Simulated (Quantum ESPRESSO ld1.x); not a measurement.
Ac2+, 87 electrons, occupied as [Rn] 6d1 (not the ground configuration). Calculated with ld1.x of Quantum ESPRESSO 7.5: scalar-relativistic Kohn-Sham, LDA (Slater exchange, Perdew-Wang correlation), spin-polarised, spherical densities, point nucleus; open shells are filled with parallel spins first.

Unscreened Slater integrals over Kohn-Sham orbitals (eV). They are taken over the spin-up orbitals.

| integral | value |
|---|---|
| F0(6d,6d) | 8.3439 |
| F2(6d,6d) | 4.4881 |
| F4(6d,6d) | 3.0087 |
| F0(6d,6p) | 9.6990 |
| F2(6d,6p) | 4.5667 |
| G1(6d,6p) | 4.8342 |
| G3(6d,6p) | 3.0473 |
| F0(6d,6s) | 10.103 |
| G2(6d,6s) | 2.2968 |
| F0(6d,5d) | 10.667 |
| F2(6d,5d) | 2.2761 |
| F4(6d,5d) | 0.95654 |
| G0(6d,5d) | 0.41420 |
| G2(6d,5d) | 0.53783 |
| G4(6d,5d) | 0.45724 |
| F0(6p,6p) | 12.509 |
| F2(6p,6p) | 6.8434 |
| F0(6p,6s) | 13.647 |
| G1(6p,6s) | 8.5322 |
| F0(6p,5d) | 15.261 |
| F2(6p,5d) | 5.0939 |
| G1(6p,5d) | 1.5942 |
| G3(6p,5d) | 1.4932 |
| F0(6s,6s) | 15.333 |
| F0(6s,5d) | 18.041 |
| G2(6s,5d) | 3.2729 |
| F0(5d,5d) | 25.466 |
| F2(5d,5d) | 13.494 |
| F4(5d,5d) | 9.1609 |

Derived for the open shells (J is the average intra-shell exchange parameter used in DFT+U). 6d: Racah B = F2/49 - 5 F4/441 = 0.05748 eV, C = 35 F4/441 = 0.2388 eV, C/B = 4.15, F4/F2 = 0.670, J = (F2 + F4)/14 = 0.5355 eV.

Time and hardware: the calculation behind this needed 0.88 s (wall time) on one thread (processor not recorded).
